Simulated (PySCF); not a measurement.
C6H6O, SMILES C#CC1OCC=1C.

Geometry: r2SCAN-D4/def2-SVP. The structure was generated by enumeration, and PubChem lists no compound with its InChIKey, so it may never have been made.

These are B3LYP/def2-TZVP (PySCF) values and carry that method's errors.

Symmetry labels are those of the subgroup Cs that the program uses (full group Cs).

**Question.** List the valence orbital energies around the gap with their symmetry. (An estimate is asked for; the answer gives what the named calculation found.)

**Answer.** 
| orbital | symmetry | energy (eV) |
|---|---|---|
| HOMO−7 | A' | -11.55 |
| HOMO−6 | A" | -11.42 |
| HOMO−5 | A' | -10.08 |
| HOMO−4 | A" | -9.82 |
| HOMO−3 | A' | -9.41 |
| HOMO−2 | A" | -8.11 |
| HOMO−1 | A' | -8.10 |
| HOMO | A" | -6.04 |
| LUMO | A" | -1.03 |
| LUMO+1 | A' | -0.11 |
| LUMO+2 | A' | 0.95 |
| LUMO+3 | A' | 1.70 |
